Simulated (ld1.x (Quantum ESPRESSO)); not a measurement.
How hard is this Cm (Z = 96) TM potential?

ld1.x (Quantum ESPRESSO) 7.5 input, shortened:

```
&input
   title='Cm', zed=96., rel=1, dft='PBESOL', iswitch=3,
   config='[Rn] 5f6.5 6d1.5 7s2 7p0'
 /
 &inputp
   pseudotype=2, tm=.true., lloc=2,
   nlcc=.true., rcore=0.70
 /
4
7S  1  0   2.00   0.00  3.20  3.20  0.0
6P  2  1   6.00   0.00  2.20  2.20  0.0
5F  4  3   6.50   0.00  1.45  1.45  0.0
6D  3  2   1.50   0.00  2.80  2.80  0.0
 &test
   configts(1)='5f6.5 6p6 6d1.5 7s2 7p0'
 /
```

The pseudo-atom Hamiltonian at the reference potential is diagonalised in spherical Bessel functions j_l(qr) that vanish at 20 bohr, with q² up to the cutoff. All-electron valence levels (Ry): 7s -0.3517, 6p -1.9990, 7p -0.0829, 5f -0.6388, 6d -0.1818.

How do the lowest levels (Ry) of each channel move with the cutoff, and are there ghosts?

```
cutoff (Ry)     s #1     s #2     p #1     p #2     f #1     d #1  Σ f·Δε (mRy)
          8  -0.8080  -0.3501  -1.9578  -0.0817   0.0995  -0.1669        5071.4
         12  -0.8925  -0.3516  -1.9768  -0.0861   0.0995  -0.1810        4932.9
         21  -0.8957  -0.3517  -1.9939  -0.0865   0.0995  -0.1818        4829.1
         30  -0.8962  -0.3517  -1.9982  -0.0867   0.0994  -0.1818        4802.9
         40  -0.8962  -0.3517  -1.9986  -0.0867   0.0994  -0.1818        4800.4
         50  -0.8962  -0.3517  -1.9990  -0.0868   0.0991  -0.1818        4796.3
         70  -0.8962  -0.3517  -1.9990  -0.0868  -0.3224  -0.1818        2056.6
         90  -0.8962  -0.3517  -1.9990  -0.0868  -0.5722  -0.1818         432.7
        110  -0.8962  -0.3517  -1.9990  -0.0868  -0.6312  -0.1818          48.7
        160  -0.8962  -0.3517  -1.9990  -0.0868  -0.6386  -0.1818           0.6
        200  -0.8962  -0.3517  -1.9990  -0.0868  -0.6387  -0.1818           0.4
        400  -0.8962  -0.3517  -1.9990  -0.0868  -0.6387  -0.1818           0.0
```

Result: ghost state, extra bound levels that the all-electron valence spectrum of the same l lacks: s at -12.2 eV (a true bound ghost makes a file unfit for plane-wave use); 10 mRy is reached at 140 Ry and 1 mRy at 160 Ry.

Timing: the calculation behind this needed 2.8 s on one thread (processor not recorded).
